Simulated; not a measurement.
All-electron atom: the americium ion Am63+ in [Ar] 3d10 4s2 4p2 (the NIST ground configuration).

All-electron calculation, non-relativistic Kohn-Sham, LDA (Slater exchange, Perdew-Wang correlation), spin-unpolarised, spherical densities, point nucleus; relativity is left out, which matters for an element this heavy. Program: a radial shooting solver on a logarithmic mesh with Libxc functionals.

Energy parts (eV):
| part | energy |
|---|---|
| total | -661308.12 |
| kinetic | 661217.82 |
| electron-nucleus | -1421415.24 |
| Hartree | 106870.75 |
| exchange-correlation | -7981.46 |

Orbitals (lengths in bohr, moments of r in powers of bohr; <r^-3> diverges for s and p1/2; r(max) is where P^2 peaks):
1s: occ. 2; eigenvalue (eV) -111177.0; <r^2> 0.0003385; r(max) 0.01057; <1/r> 94.40
2s: occ. 2; eigenvalue (eV) -22531.17; <r^2> 0.005161; r(max) 0.05709; <1/r> 22.47
2p: occ. 6; eigenvalue (eV) -21963.48; <r^-3> 31220; <r^2> 0.003783; r(max) 0.04414; <1/r> 22.51
3s: occ. 2; eigenvalue (eV) -8344.470; <r^2> 0.02964; r(max) 0.1523; <1/r> 9.085
3p: occ. 6; eigenvalue (eV) -8077.621; <r^-3> 7479; <r^2> 0.02686; r(max) 0.1424; <1/r> 9.048
3d: occ. 10; eigenvalue (eV) -7591.031; <r^-3> 1365; <r^2> 0.02008; r(max) 0.1104; <1/r> 8.974
4s: occ. 2; eigenvalue (eV) -4261.946; <r^2> 0.1061; r(max) 0.3080; <1/r> 4.735
4p: occ. 2; eigenvalue (eV) -4140.778; <r^-3> 2679; <r^2> 0.1029; r(max) 0.3017; <1/r> 4.694

The highest occupied level is 4p at -4140.8 eV. For comparison, the ionisation energy in NIST's Atomic Spectra Database is 4642 eV (theoretical). In exact Kohn-Sham theory the highest level is minus the ionisation energy; the functional's error, spin-orbit coupling or QED terms that a run lacks, the filling of open shells and the uncertainty of a tabulated value can all part the two. The density falls to 0.001 e/bohr^3 at r = 0.76 bohr. Virial ratio -V/T = 2.00014. Summed over all electrons, <r^2> = 0.8731 bohr^2, which gives a Langevin (diamagnetic) susceptibility term of -0.691 x 10^-6 cm^3/mol. The electron density at the nucleus is 6.202e+05 e/bohr^3.

Beside tabulated values, note that spin-unpolarised runs miss the spin-polarisation part of the exchange energy of open shells.

The run behind this took 0.06 s of wall time on one thread (processor not recorded).
